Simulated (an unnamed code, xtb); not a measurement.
Species: sum formula AlClF₂, net charge 0, singlet state. SMILES: [Cl][Al]([F])[F]

Atoms: F1, Al2, F3, Cl4. Bonds: F1-Al2, Al2-F3, Al2-Cl4.

Optimised bond lengths (Å) and angles (degrees) at several levels: GFN2-xTB with xtb; HF/def2-TZVP with the unnamed code; r2SCAN/def2-TZVP with the unnamed code; PBE0/def2-TZVP with the unnamed code; MP2/def2-TZVP with the unnamed code.

```
coordinate  GFN2-xTB  HF/def2-TZVP  r2SCAN/def2-TZVP  PBE0/def2-TZVP  MP2/def2-TZVP
----------  --------  ------------  ----------------  --------------  -------------
F1-Al2         1.643         1.611             1.633           1.631            [?]
Al2-F3         1.643         1.611             1.633           1.631            [?]
Al2-Cl4        2.008         2.063             2.063           2.061            [?]
F1-Al2-F3      113.0         118.6             118.9           118.9            [?]
F1-Al2-Cl4     123.5         120.7             120.6           120.5            [?]
```

### Question
Complete the blanks.

### Answer

- F1-Al2, MP2/def2-TZVP: 1.638
- Al2-F3, MP2/def2-TZVP: 1.638
- Al2-Cl4, MP2/def2-TZVP: 2.069
- F1-Al2-F3, MP2/def2-TZVP: 119.2
- F1-Al2-Cl4, MP2/def2-TZVP: 120.4
